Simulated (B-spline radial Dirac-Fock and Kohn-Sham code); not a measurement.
**What relativity does to the binding energies of At⁷³⁺**

System: the At⁷³⁺ ion, [Ne] 3s2.

Both columns are ΔSCF binding energies of the configuration average from a radial B-spline solver: non-relativistic Hartree-Fock with a point nucleus, and Dirac-Fock with a finite nucleus and the Coulomb interaction alone, averaged over the two j levels with weights 2j+1.

```tsv
shell	Hartree-Fock (eV)	Dirac-Fock (eV)	shift (eV)	shift (%)
1s	92430.6	103282.8	+10852.23	+11.74
2s	21008.1	24154.4	+3146.30	+14.98
2p	20543.1	21739.0	+1195.93	+5.82
3s	8852.6	9852.8	+1000.21	+11.30
```

Relativity binds 1s, 2s, 2p, 3s more strongly, among those listed most of all 2s in relative terms.

Values without a named source are computed, but for edge energies of neutral atoms, which are taken from tables.
